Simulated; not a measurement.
Fl I, 114 electrons, occupied as [Rn] 5f14 6d10 7s2 7p2 (a chosen configuration; the ground configuration is not known). All-electron calculation, scalar-relativistic Kohn-Sham, PBEsol, spin-polarised, spherical densities, finite nucleus; open shells are filled with parallel spins first (spin-orbit coupling, left out, can overturn this in heavy ions); Fermi nuclear charge, rms radius 6.1 fm (estimated from 0.836 A^(1/3) + 0.57 fm). Program: a radial shooting solver on a logarithmic mesh with Libxc functionals.

Radial electron density D(r) = 4 pi r^2 rho(r):

```
   r/bohr * D(r) (the largest magnitude, 241, reaches the edge; | marks zero)
 0.001888 |                            *
 0.002216 |                               *
 0.002621 |                                  *
 0.003076 |                                     *
 0.003609 |                                       *
 0.004236 |                                        *
 0.005011 |                                         *
  0.00588 |                                        *
   0.0069 |                                       *
 0.008097 |                                     *
 0.009579 |                                   *
  0.01124 |                                  *
  0.01319 |                                  *
  0.01548 |                                    *
  0.01817 |                                         *
  0.02149 |                                               *
  0.02522 |                                                    *
  0.02959 |                                                      *
  0.03473 |                                                    *
  0.04108 |                                                *
  0.04821 |                                           *
  0.05657 |                                           *
  0.06639 |                                               *
  0.07853 |                                                    *
  0.09216 |                                                      *
   0.1082 |                                                 *
   0.1269 |                                        *
   0.1501 |                                     *
   0.1762 |                                       *
   0.2068 |                                          *
   0.2426 |                                      *
    0.287 |                           *
   0.3368 |                   *
   0.3953 |                 *
   0.4638 |                 *
   0.5443 |                *
   0.6439 |             *
   0.7556 |         *
   0.8867 |      *
    1.041 |     *
    1.231 |   *
    1.445 |  *
    1.695 | *
    1.989 |*
    2.353 |*
    2.762 *
    3.241 *
    3.803 *
    4.499 *
    5.279 *
    6.195 *
     7.27 *
      8.6 *
    10.09 *
    11.84 *
```

D(r) has 5 maxima, at r = 0.00493, 0.0301, 0.0885, 0.207, 0.475 bohr, and minima at 0.0118, 0.0535, 0.150, 0.392 bohr, inside which lie 1.77, 10.43, 30.25, 62.87 electrons.

Time and hardware: the calculation behind this took 0.42 s (wall time) on one thread (processor not recorded).
